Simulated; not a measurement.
Results of a calculation; reference values are marked as such.
Question: All-electron atom: Rn4+ in [Hg] 6p2. Level of theory: Dirac Kohn-Sham, BLYP, spin-unpolarised, spherical densities, finite nucleus; open shells fill j = l - 1/2 first; Fermi nuclear charge, rms radius 5.6915 fm (a radial shooting solver on a logarithmic mesh with Libxc functionals). Some entries of the table are withheld. Estimate them.

orbital  occ.  eigenvalue (hartree)  <r> (bohr)  <r^2> (bohr^2)
1s1/2       2             -3616.383     0.01505       0.0003154
2s1/2       2             -659.2373     0.06253        0.004698
2p1/2       2             -634.7199         (1)        0.003277
2p3/2       4             -533.6156         (2)        0.004451
3s1/2       2             -162.8254      0.1626         0.03039
3p1/2       2             -151.6148         (3)         0.02747
3p3/2       4             -128.7490         (4)         0.03371
3d3/2       4             -110.4062      0.1475         0.02553
3d5/2       6             -105.6180      0.1526         0.02721
4s1/2       2             -39.98673      0.3565          0.1436
4p1/2       2             -35.03003      0.3563          0.1446
4p3/2       4             -29.28093      0.3915          0.1742
4d3/2       4             -21.22399      0.3924          0.1777
4d5/2       6             -20.15278      0.4034          0.1875
4f5/2       6              -9.63445         (5)             (6)
4f7/2       8              -9.37554         (7)             (8)
5s1/2       2              -8.92508      0.7691          0.6620
5p1/2       2              -7.12442      0.8105          0.7388
5p3/2       4              -5.91772      0.8942          0.8989
5d3/2       4              -3.32599       1.049           1.257
5d5/2       6              -3.16101       1.082           1.337
6s1/2       2              -2.23767       1.754           3.425
6p1/2       2              -1.75908       1.967           4.322
6p3/2       0              -1.56838       2.163           5.217
6d3/2       0              -0.98737       2.850             (9)
6d5/2       0              -0.96629       2.913            (10)
7s1/2       0              -0.93781       3.556           14.00
5f5/2       0              -0.88456       2.136            (11)
5f7/2       0              -0.87587       2.169            (12)
7p1/2       0              -0.78229       3.970           17.51

Answer: 
(1) 2p1/2 <r> (bohr): 0.05102
(2) 2p3/2 <r> (bohr): 0.06045
(3) 3p1/2 <r> (bohr): 0.1532
(4) 3p3/2 <r> (bohr): 0.1703
(5) 4f5/2 <r> (bohr): 0.4043
(6) 4f5/2 <r^2> (bohr^2): 0.1936
(7) 4f7/2 <r> (bohr): 0.4101
(8) 4f7/2 <r^2> (bohr^2): 0.1991
(9) 6d3/2 <r^2> (bohr^2): 9.073
(10) 6d5/2 <r^2> (bohr^2): 9.474
(11) 5f5/2 <r^2> (bohr^2): 5.451
(12) 5f7/2 <r^2> (bohr^2): 5.611

Run time: the calculation behind this took 0.21 s (wall time) on one thread (processor not recorded).
